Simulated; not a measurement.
Values are calculated unless marked as measured or tabulated.
No1.5+, 100.5 electrons, occupied as [Hg] 5f14 7s(up 0.5, down 0.5) 6p(up 3, down 2.5) (fractional occupations, a model configuration).

Code: a radial shooting solver on a logarithmic mesh with Libxc functionals. Model: scalar-relativistic Kohn-Sham, r2SCAN, spin-polarised, spherical densities, finite nucleus; meta-GGA in the generalised Kohn-Sham scheme; Fermi nuclear charge, rms radius 5.9 fm (estimated from 0.836 A^(1/3) + 0.57 fm).

Energy parts (eV):
part                       energy
total                  -994444.92
kinetic                1229018.85
electron-nucleus      -2571546.47
Hartree                 363627.41
exchange-correlation    -15544.71

Orbitals (lengths in bohr, moments of r in powers of bohr):
orbital  occ.  eigenvalue (eV)      <r^2>       <r^4>
1s up       1        -150108.8  0.0001927   1.106e-07
1s down     1        -150108.7  0.0001927   1.106e-07
2s up       1        -29296.25   0.002837  0.00001432
2s down     1        -29296.24   0.002837  0.00001432
2p up       3        -23320.13   0.002707  0.00001474
2p down     3        -23320.11   0.002707  0.00001474
3s up       1        -7655.761    0.01822   0.0005031
3s down     1        -7655.754    0.01822   0.0005031
3p up       3        -6030.354    0.02051   0.0006589
3p down     3        -6030.345    0.02051   0.0006589
3d up       5        -4837.569    0.01728   0.0005190
3d down     5        -4837.557    0.01728   0.0005190
4s up       1        -2078.107    0.08232    0.009654
4s down     1        -2078.079    0.08232    0.009654
4p up       3        -1548.327    0.09915     0.01425
4p down     3        -1548.300    0.09914     0.01424
4d up       5        -1091.404     0.1072     0.01749
4d down     5        -1091.374     0.1072     0.01749
4f up       7        -636.0087     0.1006     0.01742
4f down     7        -635.9802     0.1006     0.01742
5s up       1        -490.6381     0.3351      0.1565
5s down     1        -490.5581     0.3351      0.1565
5p up       3        -320.9766     0.4347      0.2685
5p down     3        -320.9259     0.4347      0.2683
5d up       5        -162.8835     0.5839      0.5132
5d down     5        -162.8253     0.5834      0.5117
5f up       7         -19.3532      1.328       3.928
5f down     7         -19.1542      1.322       3.902
6s up       1         -78.6570      1.633       3.860
6s down     1         -78.1560      1.628       3.838
6p up       3         -39.7460      2.669       10.84
6p down   2.5         -39.1594      2.678       10.95
7s up     0.5         -13.5015      11.76       203.5
7s down   0.5         -13.4610      11.84       206.1

The highest occupied level is 7s down at -13.461 eV. The electron density at the nucleus is 1.636e+07 e/bohr^3 (large components only).

Time and hardware: the calculation behind this needed 0.46 s of wall time on one thread (processor not recorded).
